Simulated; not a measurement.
The structure below was handed to an optimiser as a first guess. Al(Me)2(OiPr), multiplicity 1.

```xyz
20

Al    -0.0301     0.5140     1.3492
C     -0.7789    -0.6345     2.8146
H     -1.0232    -1.6506     2.4740
H     -1.7524    -0.1550     3.2232
H     -0.1291    -0.7210     3.6710
C      0.3062     2.4490     1.5555
H      1.1818     2.7933     1.0047
H      0.3866     2.7512     2.5936
H     -0.5611     3.0950     1.1470
O      0.3585    -0.2318    -0.0981
C      0.6130    -0.7401    -1.3371
C      0.5828     0.3126    -2.4103
C     -0.4217    -1.8737    -1.5882
H      1.5786    -1.1871    -1.3108
H     -0.4390     0.7464    -2.4515
H      0.7849    -0.1044    -3.3718
H      1.2767     1.1245    -2.1697
H     -0.3451    -2.6518    -0.8302
H     -1.4217    -1.4642    -1.6707
H     -0.1670    -2.3720    -2.5943
```
Charge 0, spin multiplicity 1.

Calculation: PBE0/def2-SVP, unrestricted.

After 105 energy evaluations the energy has fallen by 8.77 kcal/mol and the intended bonds are there, in a shape that is trigonal planar. The end point (C1): minimum.

Final distances Al1–C2 1.950 Å, Al1–C6 1.958 Å, Al1–O10 1.711 Å; angles at Al1 116, 120, 124°.

No other multiplicity that converged ends lower. At the end point <S²> = 0.00. Bonds are judged by distance (1.2 times the sum of covalent radii, 1.32 for bridging hydrogen, 1.5 where pieces are held stiffly; atoms across a flat four-ring of two O, N, S or halogen bridges, and doubly bridged s-block atoms, are not joined).
